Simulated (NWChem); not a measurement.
Species: BNH₅Cl; SMILES of its parts BCl.N

```xyz
8

B     -0.8055    -0.4410     0.0000
H     -1.4355    -0.6234     1.0350
H     -1.4355    -0.6234    -1.0350
Cl     0.1345     1.1691     0.0000
N      0.3782    -1.5693     0.0000
H      0.9821    -1.4544    -0.8287
H     -0.0003    -2.5286     0.0000
H      0.9821    -1.4544     0.8287
```
Atoms are numbered in this order, from 1.

Results from NWChem. Pople sets run with spherical d functions. All runs use the structure optimised with PBE-D3(BJ)/def2-SVP. LC-ωPBE (HJS hole) with 6-31G*; x = 1 − exp(−ω/0.25 bohr⁻¹) is a scale chosen for this fit.

```
row           x  −ε(HOMO) (eV)
--------  -----  -------------
ω = 0.10  0.330           7.11
ω = 0.20  0.551           8.32
ω = 0.30  0.699       withheld
ω = 0.35  0.753           9.56
ω = 0.50  0.865          10.31
```

Fit a straight line of the last column on the one before it, predict the withheld value, and compare with the run.


1. Means of the 4 shown rows: x = 0.6247, y = 8.825. Slope Σ(x − x̄)(y − ȳ)/Σ(x − x̄)² = 0.9938/0.1665 = 5.969; intercept 5.096.
2. The shown rows scatter about the line by 0.049 (root mean square); the largest residual is -0.06, at ω = 0.20.
3. At x = 0.699 (ω = 0.30; inside the shown range) the line gives 9.27.
4. The run gives 9.21, -0.06 from the line, 1.2 times the scatter.
